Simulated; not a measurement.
Values are calculated unless marked as measured or tabulated.
Ionisation ladder of cadmium, from Cd XLV to Cd XLVIII. Each ion is in the ground configuration listed by NIST, and IE = E(next ion) - E(this ion), with E = 0 for the bare nucleus. Level of theory: Dirac Kohn-Sham, PBE, spin-unpolarised, spherical densities, finite nucleus; Fermi nuclear charge, rms radius 4.6087 fm (a radial shooting solver on a logarithmic mesh with Libxc functionals).

species	configuration	E (hartree)	IE, Delta-SCF (eV)	-e(HOMO) (eV)	HOMO	<r> HOMO (bohr)	IE, NIST (eV)	kind	error (eV)
Cd XLV	[He] 2s2	-2900.24998	7433.9	7344.3	2s1/2	0.123	7414	semi-emp.	+19.9
Cd XLVI	[He] 2s1	-2627.05780	7608.3	7522.6	2s1/2	0.123	7608.0	theory	+0.4
Cd XLVII	[He]	-2347.45729	31584	31204	1s1/2	0.0302	31451.1	theory	+132.6
Cd XLVIII	1s1	-1186.77721	32294	31958	1s1/2	0.0300	32341.6	theory	-47.7

Reference values: NIST Atomic Spectra Database (exp. = measured, semi-emp. = semi-empirical, theory = theoretical value adopted there). The ionisation energy per charge of the ion left behind rises most, in proportion, at Cd XLVII ([He]), from 165.40 to 671.99 eV. Spin polarisation and multiplet splitting are left out, so open shells lie too high by an amount that depends on their filling.

Beside tabulated values, note that spin-unpolarised runs miss the spin-polarisation part of the exchange energy of open shells.

Run times: 4 timed runs behind this took 0.03 to 0.04 s of wall time each, on one thread (processor not recorded).
